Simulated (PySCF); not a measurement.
Isomers of [C7H14N]+ (charge +1), one GFN2-xTB conformer each. Single-point energies are computed at PBE0/pcSseg-1 (PySCF, gas phase, no added dispersion term), electronic only.

```
             SMILES  GFN2-xTB relative energy (kcal/mol)
C=C(C)C(C)=[N+](C)C                                  0.0
   C=CC1CC[NH2+]CC1                                  4.7
```

Conformers: `[CH2:1]=[C:2]([CH3:3])[C:4]([CH3:5])=[N+:6]([CH3:7])[CH3:8]` (charge +1) with C1–C2–C4–C5 -125°; `[CH2:1]=[CH:2][CH:3]1[CH2:4][CH2:5][NH2+:6][CH2:7][CH2:8]1` (charge +1) with C1–C2–C3–C4 -120°, C2–C3–C4–C5 -178°, C3–C4–C5–N6 58°, C4–C5–N6–C7 -60°, C5–N6–C7–C8 60°.

What does PBE0/pcSseg-1 give for the same structures?

```csv
SMILES,PBE0/pcSseg-1 E (Eh),PBE0/pcSseg-1 (kcal/mol),GFN2-xTB (kcal/mol),point group
C=CC1CC[NH2+]CC1,-329.23084,0.0,4.7,Cs
C=C(C)C(C)=[N+](C)C,-329.21864,7.7,0.0,C1
```

GFN2-xTB puts C=C(C)C(C)=[N+](C)C lowest instead. As drawn, the lower has an N–H bond, which the higher lacks.

Which frontier levels and rotational constants go with these structures?

| SMILES | HOMO (eV, PBE0/pcSseg-1) | LUMO (eV) | A, B, C (MHz) |
| --- | --- | --- | --- |
| C=CC1CC[NH2+]CC1 | -10.91 | -4.16 | 4185, 1315, 1098 |
| C=C(C)C(C)=[N+](C)C | -11.99 | -6.33 | 2917, 1614, 1208 |

Cost: of two timed runs behind this (PBE0/pcSseg-1 NMR shielding; inputs of 22 atoms), the shorter took 37 s of wall time and the longer 82 s, on one thread of Arm Neoverse N1 (where recorded). Some hosts were shared with other jobs.
